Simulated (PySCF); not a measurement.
Compound: C4H5P3.
Bonds: C1–C2, C2–P3 (aromatic), P3–C4 (aromatic), C4–P5 (aromatic), P5–C6 (aromatic), C6–P7 (aromatic), C2–P7 (aromatic). Hydrogens: H8, H9, H10 on C1; H11 on C4; H12 on C6.

NICS is the negative of the GIAO shielding at a point without a nucleus: at the ring centre (0) and 1 Å above and below it (1); zz is the component along the ring normal. Level: GIAO PBE0/pcSseg-1 (PySCF, non-relativistic, gas phase) on the GFN2-xTB geometry, one conformer.

Ring bond lengths (Å), with Mayer bond orders in brackets: C2–P3 1.743 (1.28), P3–C4 1.728 (1.33), C4–P5 1.729 (1.31), P5–C6 1.729 (1.31), C6–P7 1.728 (1.32), P7–C2 1.743 (1.28).

Question: What do the NICS probes read (ppm)?

Answer: 
```csv
ring,type,NICS(0),"NICS(1), two faces","NICS(1)zz, two faces",rms pucker (Å),"centre to ring atoms, mean (Å)"
C2–P3–C4–P5–C6–P7,6-membered ring with 3 P; formal bonds all aromatic,-6.0,-9.4 / -9.7,-23.2 / -23.8,0.01,1.72
```

Question: What can be read from them?

Answer: 
- C2–P3–C4–P5–C6–P7: mean NICS(1)zz -23.5 ppm, shielded.

Question: And the bond-length index? HOMA takes Krygowski's 1993 parameters.

Answer: 
- C2–P3–C4–P5–C6–P7: HOMA 0.84; the largest term is that of C2–P3, α(R − Ropt)² = 0.25.

Question: At the second NICS(1) probe listed for ring C2–P3–C4–P5–C6–P7, 1 Å off the ring, how large is the induced field along the normal in 11.7 T applied along it?

Answer: NICSzz × B0 = -23.8 ppm × 11.7 T = -278 μT, against the applied field.

Question: How shielded are the nuclei of the rings and their hydrogens (means over atoms taken as equivalent)?

Answer: 
```tsv
atoms	environment	σ isotropic (ppm)	principal values of the symmetric part, first atom (ppm)
C2	substituted aromatic carbon	-24.4	-245.2, -28.8, 200.8
P3 (×2)	phosphorus bonded to 2 C	49.4	-270.4, -92.0, 510.2
C4 (×2)	aromatic CH carbon	-1.7	-216.4, 22.0, 189.1
P5	phosphorus bonded to 2 C	69.4	-302.6, -89.1, 599.8
H11 (×2)	aromatic hydrogen	20.70	15.3, 20.2, 26.6
```

Time and hardware: the PBE0/pcSseg-1 NMR shielding run behind this (12 atoms in its input) took 19 s on one thread (processor not recorded).
